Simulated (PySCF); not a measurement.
**Substituent effects on chemical shifts**

Parent skeleton `[CH:1]#[C:2][C:3]([CH3:4])=[O:5]`; one hydrogen on atom 1 is replaced by X. Hydrogens on one atom are averaged.

[PySCF 2.14.0 with density-fitted response routines: PBE0/pcSseg-1 with gauge-including orbitals; GFN2-xTB structure; a single conformation; no relativistic terms; equivalent nuclei averaged; no solvent model]

Shifts are taken against calculated references (same method and geometry level): ¹³C (186.93 ppm), ¹H (31.72 ppm) against TMS; ¹⁷O (336.08 ppm) against H2O.

Parent (X = H): C1 86.1, C2 84.4, C3 187.6, C4 36.7, O5 712.9, H(C4) 2.37 ppm. Effects are Δδ = δ(X) − δ(H), positive for deshielding.

Known members:
```json
{"X": "COO-", "C1": "+32.5", "C2": "+0.6", "C3": "-2.0", "C4": "-0.2", "O5": "-97.7", "H(C4)": "-0.39"}
{"X": "2-thienyl", "C1": "+3.8", "C2": "+18.7", "C3": "-1.5", "C4": "-0.8", "O5": "-20.9", "H(C4)": "+0.04"}
```

Four more derivatives gave (Δδ, ppm):
```json
{"compound": "1", "C1": "+1.6", "C2": "+11.7", "C3": "-0.5", "C4": "-0.3", "O5": "+0.5", "H(C4)": "+0.11"}
{"compound": "2", "C1": "-4.9", "C2": "+28.5", "C3": "-3.0", "C4": "-1.3", "O5": "-23.4", "H(C4)": "+0.10"}
{"compound": "3", "C1": "+0.7", "C2": "+3.6", "C3": "-0.3", "C4": "-0.4", "O5": "-5.0", "H(C4)": "+0.07"}
{"compound": "4", "C1": "-2.5", "C2": "-11.4", "C3": "-0.2", "C4": "+0.1", "O5": "+9.4", "H(C4)": "+0.03"}
```

**Question.** Their substituents are CF=CF2, CH2CN, CHCl2, ethynyl. Which is which?

**Answer.** 1: X = CHCl2 (CC(=O)C#CC(Cl)Cl); 2: X = CF=CF2 (CC(=O)C#CC(F)=C(F)F); 3: X = CH2CN (CC(=O)C#CCC#N); 4: X = ethynyl (C#CC#CC(C)=O).

Unscaled 17O shifts of doubly bonded oxygen tend to come out too high, by tens of ppm or more. Experimental scales use liquid or dissolved standards, which lie at an offset from isolated H2O (liquid H2O: subtract about 36 ppm).

Timing: 7 timed runs behind this (PBE0/pcSseg-1 NMR shielding; inputs of 9 to 16 atoms) took 6 to 36 s of wall time each (median 18 s), on one thread of various AMD EPYC and Arm Neoverse processors (where recorded). Some hosts were shared with other jobs.
